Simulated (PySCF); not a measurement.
Ranking problems on computed properties.

All species are isolated and taken at one optimised geometry, non-relativistic unless stated. Electronic properties by PySCF.

Dipoles, sizes and rotational constants follow the conformer. The torsions of the flexible species, by atom-mapped SMILES:
- `[BH2:1][NH:2][BH:3][PH2:4]`: B1–N2–B3–P4 175°, H–P4–B3–N2 41°, H–P4–B3–N2 139°
- `[CH3:1][C:2]#[N+:3][BH2-:4][CH:5]1[CH2:6][CH2:7][CH2:8]1`: N3–B4–C5–C6 67°
- `[CH2:1]=[CH:2][CH2:3][C:4]#[C:5][C:6]#[C:7][C:8]([F:9])([F:10])[F:11]`: C1–C2–C3–C4 -124°

(1) Rank by static isotropic polarisability, lowest first (PBE0/def2-SVPD at PBE0-D3(BJ)/def2-SVP geometries).
A. `BNBP` (B2H6NP)
B. `[N+]([BH2-]C1CCC1)#CC` (C6H12BN)
C. `[H][Ga]([H])([H])<-[NH2]C` (CH8GaN)
D. `[H][Cu]1<-[CH2]=[CH2]->1` (C2H5Cu)

(2) Give the two extremes of that set as polarisability volumes in Å³.

(3) Rank by smallest rotational constant, lowest first (PBE0-D3(BJ)/def2-SVP).
A. `[F][Ga]([Cl])[Cl]`
B. `C=CCC#CC#CC(F)(F)F`
C. `C#C[SiH3]`
D. `CC#[N+][BH2-]C1CCC1`

(4) Rank by HOMO–LUMO gap, highest first (PBE0/def2-SVPD at PBE0-D3(BJ)/def2-SVP geometries).
A. `BNBP` (B2H6NP)
B. `[H][Ga]([H])([H])<-[NH2]C` (CH8GaN)
C. `[H][Cu]1<-[CH2]=[CH2]->1` (C2H5Cu)
D. `CC#[N+][BH2-]C1CCC1` (C6H12BN)

(5) By how much do the two ends of that ranking differ?

(6) Rank by lowest triplet excitation (Tamm–Dancoff), lowest first (TDA PBE0/def2-SVPD at PBE0-D3(BJ)/def2-SVP geometries).
A. `[H][Ga]([H])([H])<-[NH2]C` (CH8GaN)
B. `CC#[N+][BH2-]C1CCC1` (C6H12BN)
C. `[H][Cu]1<-[CH2]=[CH2]->1` (C2H5Cu)
D. `BNBP` (B2H6NP)

(7) Rank by dipole moment, lowest first (PBE0/def2-SVPD at PBE0-D3(BJ)/def2-SVP geometries).
A. `[H][Cu]1<-[CH2]=[CH2]->1` (C2H5Cu)
B. `CC#[N+][BH2-]C1CCC1` (C6H12BN)
C. `BNBP` (B2H6NP)
D. `[H][Ga]([H])([H])<-[NH2]C` (CH8GaN)

(8) Rank by electronic spatial extent ⟨r²⟩ about the centre of nuclear charge, highest first (PBE0/def2-SVPD at PBE0-D3(BJ)/def2-SVP geometries).
A. `[H][Cu]1<-[CH2]=[CH2]->1` (C2H5Cu)
B. `[H][Ga]([H])([H])<-[NH2]C` (CH8GaN)
C. `BNBP` (B2H6NP)
D. `CC#[N+][BH2-]C1CCC1` (C6H12BN)

(9) By how much do the two ends of that ranking differ?

Results:

(1) D (53.6 au), C (59.2 au), A (67.9 au), B (100.3 au).

(2) `[H][Cu]1<-[CH2]=[CH2]->1`: 7.94 Å³; `CC#[N+][BH2-]C1CCC1`: 14.86 Å³.

(3) B (0.277 GHz), D (0.780 GHz), A (1.400 GHz), C (4.773 GHz).

(4) B (7.23 eV), D (6.30 eV), A (5.99 eV), C (4.51 eV).

(5) By 2.72 eV, between `[H][Ga]([H])([H])<-[NH2]C` and `[H][Cu]1<-[CH2]=[CH2]->1`.

(6) C (2.70 eV), D (4.13 eV), B (4.75 eV), A (5.87 eV).

(7) C (1.24 D), A (4.52 D), D (5.04 D), B (7.30 D).

(8) D (1505 bohr²), C (541 bohr²), B (448 bohr²), A (285 bohr²).

(9) By 1220 bohr², between `CC#[N+][BH2-]C1CCC1` and `[H][Cu]1<-[CH2]=[CH2]->1`.

Wall time of the runs: TDDFT PBE0/def2-SVPD (4 runs, 8 to 20 atoms), 12 s to 14 min each; PBE0-D3(BJ)/def2-SVP geometry optimisation (4 runs, 4 to 20 atoms), 4.3 s to 7 min each. They ran on one thread of various Arm Neoverse and Intel Xeon processors (where recorded). Each time covers all that its run computed. Some hosts were shared, so the times are rough.
